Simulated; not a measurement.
`CC(C)=CBr` and `CC(C)=CCl` differ in one element.

PBE0-D4/def2-TZVP geometries, multiplicity 1.

Scalar relativity is left out up to krypton.

| property | `CC(C)=CBr` |
| --- | --- |
| HOMO–LUMO gap (PBE/def2-TZVPP) / eV | 4.88 |
| HOMO–LUMO gap (ωB97M-V/def2-TZVPP) / eV | 11.19 |
| size of the dipole moment (B3LYP/def2-TZVPP) / D | 2.05 |
| HOMO–LUMO gap (B3LYP/def2-TZVPP) / eV | 6.53 |
| size of the dipole moment (PBE/def2-TZVPP) / D | 1.99 |
| LUMO energy (PBE0/def2-TZVPP) / eV | 0.15 |

Q: Give the same properties after the change, and the shifts. (An estimate is asked.)

A: the program gave:
```
                                        property  `CC(C)=CCl`  shift
             HOMO–LUMO gap (PBE/def2-TZVPP) / eV         4.96   0.08
         HOMO–LUMO gap (ωB97M-V/def2-TZVPP) / eV        11.33   0.14
size of the dipole moment (B3LYP/def2-TZVPP) / D         1.89  -0.16
           HOMO–LUMO gap (B3LYP/def2-TZVPP) / eV         6.64   0.11
  size of the dipole moment (PBE/def2-TZVPP) / D         1.82  -0.17
              LUMO energy (PBE0/def2-TZVPP) / eV         0.24   0.09
```

Dipoles are sizes alone; their direction can turn.

B3LYP here is the variant with VWN-RPA as its local correlation; programs differ in this.

Spin–orbit coupling is left out; it splits and shifts lone-pair levels of the heavy atoms by tenths of an eV.

Positive LUMOs are unbound, so they and the gaps depend on the basis.

Wall-clock times of runs on species here (12 atoms): PBE0-D4/def2-TZVPP single point (2 runs), 3.1 to 7.5 s each; B97M-V/def2-TZVPP single point, 15 s; wB97M-V/def2-TZVPP single point (2 runs), 11 to 33 s each; PBE0-D4/def2-TZVP relaxation (2 runs), 23 to 56 s each; PBE0-D4/def2-TZVP vibrational analysis, 7.5 min. They ran on 4 threads of Arm Neoverse V2 or Intel Xeon at 2.5 GHz. The hosts were shared, and the program was a development build.
